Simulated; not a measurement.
F5Mo, doublet, at a GFN2-xTB geometry (such geometries of metal compounds can be far from the true shape) (the multiplicity is a formal guess) (core potentials on Mo).

Here is a job for the program.
Input:
```yaml
crystal:
  periodic: [false, false, false]
  atoms:
    - {symbol: Mo, position_ang: [0.02633584, -0.02156110, 0.09042112]}
    - {symbol: F, position_ang: [0.49885408, -0.40841101, 1.71275931]}
    - {symbol: F, position_ang: [-1.40984929, 0.59651184, -0.90024484]}
    - {symbol: F, position_ang: [0.97478526, 1.40967311, 0.28674227]}
    - {symbol: F, position_ang: [0.66843933, 0.01047927, -1.64530278]}
    - {symbol: F, position_ang: [-0.85512995, -1.50763472, 0.12408079]}
basis:
  gaussian:
    orbitals: def2-TZVP
hamiltonian:
  xc: hf
magnetization: {spin_polarized: true, initial_magnetization: 1}
```

Q: Estimate the number of basis functions that HF/def2-TZVP returns for this input.

A: 195

Q: What is the computed total energy (HF/def2-TZVP)?

A: -565.0281 Eh

Q: What <S^2> does HF/def2-TZVP give?

A: 0.754

Q: Roughly what does it cost on one core?

A: roughly 50 core-seconds.
